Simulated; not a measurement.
All-electron atom: Si+ in [Ne] 3s2 3p1 (the NIST ground configuration). Method: scalar-relativistic Kohn-Sham, SCAN, spin-polarised, spherical densities, finite nucleus; open shells are filled with parallel spins first; meta-GGA in the generalised Kohn-Sham scheme; Fermi nuclear charge, rms radius 3.1224 fm; computed with a radial shooting solver on a logarithmic mesh with Libxc functionals.

Normalised radial functions P(r) = r R(r), r in bohr:

r,2s down,2p up,3s down
0.004072,0.1061,0.0015,0.0307
0.005931,0.1502,0.0031,0.0435
0.008708,0.2114,0.0064,0.0612
0.01268,0.2902,0.0131,0.0840
0.01862,0.3896,0.0269,0.1128
0.02712,0.4983,0.0536,0.1441
0.0395,0.5965,0.1043,0.1722
0.05799,0.6400,0.1981,0.1839
0.08446,0.5557,0.3528,0.1574
0.124,0.2599,0.5903,0.0681
0.1806,-0.2607,0.8886,-0.0864
0.2651,-0.8997,1.1809,-0.2657
0.3862,-1.3338,1.3133,-0.3491
0.5624,-1.2970,1.1664,-0.2140
0.8257,-0.8260,0.7648,0.1563
1.203,-0.3215,0.3421,0.5757
1.766,-0.0646,0.0908,0.7632
2.572,-0.0057,0.0127,0.5771
3.775,-0.0001,0.0006,0.2393
5.499,0.0000,0.0000,0.0482
8.008,0.0000,0.0000,0.0036

2s down: eigenvalue -153.04 eV, 1 radial node at r = 0.152 bohr, <r> = 0.565 bohr, 90 % of the charge inside 0.890 bohr. 2p up: eigenvalue -107.32 eV, 0 radial nodes, <r> = 0.536 bohr, 90 % of the charge inside 0.899 bohr. 3s down: eigenvalue -18.533 eV, 2 radial nodes at r = 0.149, 0.716 bohr, <r> = 2.07 bohr, 90 % of the charge inside 3.11 bohr.

Empty levels of this run are not shown, since the potential may be unsettled where no density lies.

The run behind this took 1.9 s of wall time on one thread (processor not recorded).
